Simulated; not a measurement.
The numbers below are computed, except where a source is named.
Task: Coulomb parameter of the 5f shell of the berkelium ion Bk2+ in the model configuration [Rn] 5f8 7s1, as a second difference U = [E(n + 0.25) + E(n - 0.25) - 2 E(n)] / (0.25)^2 with all orbitals relaxed. "Bare": the charge of the atom changes with n. "Screened": the 7s shell takes up the change at fixed total charge, which measures U(5f,5f) + U(7s,7s) - 2 U(5f,7s). Level of theory: Dirac Kohn-Sham, LDA (Slater exchange, Perdew-Wang correlation), spin-unpolarised, spherical densities, point nucleus; open shells are shared between the two j in proportion to 2j + 1 (a radial shooting solver on a logarithmic mesh with Libxc functionals). Estimate both.

Result: U(bare) = 14.026 eV, U(screened by 7s) = 4.098 eV.

Timing: 5 timed runs behind this needed 0.29 to 0.31 s of wall time each (median 0.31 s), on one thread (processor not recorded).
